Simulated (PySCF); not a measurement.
C₅H₁₀F₂GeS.
Atom-mapped SMILES: `[CH3:1][GeH2:2][C@@:3]1([F:4])[CH2:5][C@H:6]([F:7])[CH2:8][S:9]1`

NICS = −σ at a ghost point: NICS(0) at the centroid of the ring atoms, NICS(1) 1 Å to either side along the normal of their mean plane, zz for the tensor component along that normal. Level: GIAO PBE0/pcSseg-1 (PySCF, non-relativistic, gas phase) on the GFN2-xTB geometry, one conformer. Spin–orbit coupling is left out although an atom past zinc is present.

Ring bond lengths (Å), with Mayer bond orders in brackets: C3–C5 1.519 (0.96), C5–C6 1.522 (1.00), C6–C8 1.520 (0.99), C8–S9 1.815 (0.99), S9–C3 1.838 (1.01).

Q: What do the NICS probes read (ppm)?

A: 
```csv
ring,type,NICS(0),"NICS(1), two faces","NICS(1)zz, two faces",rms pucker (Å),"centre to ring atoms, mean (Å)"
C3–C5–C6–C8–S9,5-membered ring with S; formal bonds all single,-8.4,-2.2 / -6.7,1.2 / -3.4,0.20,1.37
```

Q: What can be read from them?

A: 
- C3–C5–C6–C8–S9: mean NICS(1)zz -1.1 ppm, near zero. C3, C5, C6, C8 have four or more neighbours, and the NICS criterion for π rings isn't applied. The two faces differ by 4.6 ppm, so no symmetry operation interchanges them.

Q: At the second NICS(1) probe listed for ring C3–C5–C6–C8–S9, 1 Å off the ring, what do the in-plane components average?

A: The isotropic value is a third of the trace: (3 × -6.7 − (-3.4))/2 = -8.4 ppm.

Q: Give the inner angles of the rings and the Hirshfeld charges of the ring atoms.

A: 
- C3–C5–C6–C8–S9: C3 107.0° (+0.018 e), C5 107.4° (-0.096 e), C6 106.5° (+0.062 e), C8 103.5° (-0.084 e), S9 94.1° (-0.002 e); sum 518.4° against 540° for a flat convex ring.

Q: How shielded are the nuclei of the rings and their hydrogens (means over atoms taken as equivalent)?

A: 
| atoms | environment | σ isotropic (ppm) | principal values of the symmetric part, first atom (ppm) |
| --- | --- | --- | --- |
| C3 | sp3 C–F carbon | 77.5 | 36.9, 68.5, 127.3 |
| C5 | ring CH2 carbon | 138.5 | 108.6, 144.3, 162.6 |
| C6 | sp3 C–F carbon | 91.8 | 42.6, 80.7, 152.1 |
| C8 | sp3 carbon bound to sulfur | 146.6 | 118.1, 152.4, 169.2 |
| S9 | sulfide sulfur | 450.9 | 234.4, 339.4, 778.9 |
| H on C5 | methylene hydrogen | 29.05 | 25.9, 27.9, 33.4 |
| H on C5 | methylene hydrogen | 28.88 | 24.1, 30.1, 32.4 |
| H on C6 | methine hydrogen | 26.69 | 23.1, 27.5, 29.5 |
| H on C8 | methylene hydrogen | 28.20 | 23.7, 26.1, 34.8 |
| H on C8 | methylene hydrogen | 28.78 | 24.1, 26.0, 36.2 |

Cost: the PBE0/pcSseg-1 NMR shielding run behind this (19 atoms in its input) needed 63 s of wall time on one thread of Arm Neoverse V1, with a peak memory of 1.1 GiB. The machine was shared with other jobs.
